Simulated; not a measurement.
CHNOSi, SMILES `[C-]#[N+][Si]O` (charge 0, multiplicity 3).

Cartesian coordinates (Å):
SMILES: [C-]#[N+][Si]O
```xyz
5

C      2.4177    -0.2172     0.2175
N      1.3146     0.0612    -0.0966
Si    -0.2354     0.5234    -0.6504
O     -1.5130     0.2290     0.3375
H     -1.9839    -0.5964     0.1920
```
Charge 0, spin multiplicity 3.

Q: Give the CASSCF energy and the corrected energy for frozen-core SC-NEVPT2@CASSCF(2e,2o)/cc-pVTZ // PBE0-D3(BJ)/def2-TZVP.

A: 
```json
{
  "CASSCF energy": "-456.7264 Ha",
  "corrected_energy": "-457.3540 Ha"
}
```
